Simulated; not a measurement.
Np74+, configuration [Ar] 3d1 (the NIST ground configuration).

Method: scalar-relativistic Kohn-Sham, LDA (Slater exchange, VWN5 correlation), spin-polarised, spherical densities, finite nucleus; open shells are filled with parallel spins first (spin-orbit coupling, left out, can overturn this in heavy ions); Fermi nuclear charge, rms radius 5.7436 fm; computed with a radial shooting solver on a logarithmic mesh with Libxc functionals.

Energy parts (eV):
part                       energy
total                  -602827.35
kinetic                 738729.87
electron-nucleus      -1393091.92
Hartree                  57872.78
exchange-correlation     -6338.08

Orbitals (lengths in bohr, moments of r in powers of bohr):
| orbital | occ. | eigenvalue (eV) | <r> | <1/r> |
|---|---|---|---|---|
| 1s up | 1 | -125249.2 | 0.01345 | 124.9 |
| 1s down | 1 | -125249.0 | 0.01345 | 124.9 |
| 2s up | 1 | -28491.92 | 0.05607 | 29.66 |
| 2s down | 1 | -28484.50 | 0.05606 | 29.66 |
| 2p up | 3 | -24681.84 | 0.05223 | 24.65 |
| 2p down | 3 | -24675.38 | 0.05222 | 24.66 |
| 3s up | 1 | -11103.53 | 0.1382 | 11.59 |
| 3s down | 1 | -11094.23 | 0.1382 | 11.58 |
| 3p up | 3 | -10014.46 | 0.1400 | 10.18 |
| 3p down | 3 | -10005.43 | 0.1401 | 10.17 |
| 3d up | 1 | -9244.386 | 0.1251 | 9.441 |
| 3d down | 0 | -9233.133 | 0.1252 | 9.438 |

The highest occupied level is 3d up at -9244.4 eV. The electron density at the nucleus is 7.396e+06 e/bohr^3 (large components only). For comparison, the ionisation energy in NIST's Atomic Spectra Database is 9450 eV (theoretical). In exact Kohn-Sham theory the highest level is minus the ionisation energy; the functional's error, spin-orbit coupling or QED terms that a run lacks, the filling of open shells and the uncertainty of a tabulated value can all part the two. The spin density at the nucleus is -87.8 e/bohr^3 (1s -20.0, 2s -218.0, 3s 150.3). Summed over all electrons, <r^2> = 0.2260 bohr^2, which gives a Langevin (diamagnetic) susceptibility term of -0.179 x 10^-6 cm^3/mol. The density falls to 0.001 e/bohr^3 at r = 0.46 bohr.

The calculation behind this took 0.13 s on one thread (processor not recorded).
